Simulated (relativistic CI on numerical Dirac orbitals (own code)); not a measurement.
**Slater and spin-orbit integrals, Th LXIV**

Computed by Dirac-Coulomb-Breit CI, orbitals from a KLI potential per configuration, QED by a radiative potential, unscaled Slater integrals (own radial code, finite nucleus).

Slater integrals F^k, G^k are unscaled and averaged over j, outside the closed core [Ne]; ζ comes from projecting the Hamiltonian with its Breit term on Σ l·s of the shell.

- 3s2.3p6.3d9: ζ(3d) = 550000 cm⁻¹; <r>(3d) = 0.1365, <r^2>(3d) = 0.02161 (bohr units).
- 3s2.3p5.3d10: ζ(3p) = 4.4671e+06 cm⁻¹; <r>(3p) = 0.1501, <r^2>(3p) = 0.02623 (bohr units).
- 3s2.3p6.3d8.4s: F^2(3d,3d) = 750490, F^4(3d,3d) = 484410, ζ(3d) = 556260, G^2(3d,4s) = 83092 cm⁻¹; <r>(3d) = 0.1358, <r^2>(3d) = 0.02141, <r>(4s) = 0.289, <r^2>(4s) = 0.09429 (bohr units).

Task: Give the Racah parameters of the d shell in 3s2.3p6.3d8.4s.

Result: B = F²/49 − 5F⁴/441 = 9824 cm⁻¹ and C = 35F⁴/441 = 38445 cm⁻¹.

Averages of the first 10 configurations, taken without configuration mixing, which lowers the lowest level and can move excited configurations by several eV; other configurations of the list can lie among them:

| Configuration | Parity | States | Average energy above the lowest level (eV) |
| --- | --- | --- | --- |
| 3s2.3p6.3d9 | even | 10 | 68.7 |
| 3s2.3p5.3d10 | odd | 6 | 950.6 |
| 3s.3p6.3d10 | even | 2 | 1836.3 |
| 3s2.3p6.3d8.4s | even | 90 | 2762.5 |
| 3s2.3p6.3d8.4p | odd | 270 | 3098.3 |
| 3s2.3p4.3d10.4s | even | 30 | 4513.7 |
| 3s2.3p6.3d8.4d | even | 450 | 3431.2 |
| 3s2.3p5.3d9.4s | odd | 120 | 3632.8 |
| 3s2.3p4.3d10.4p | odd | 90 | 4850.2 |
| 3s2.3p6.3d8.4f | odd | 630 | 3668.0 |

Run time: the calculation behind this took 1.1 s (wall time) on one thread (processor not recorded).
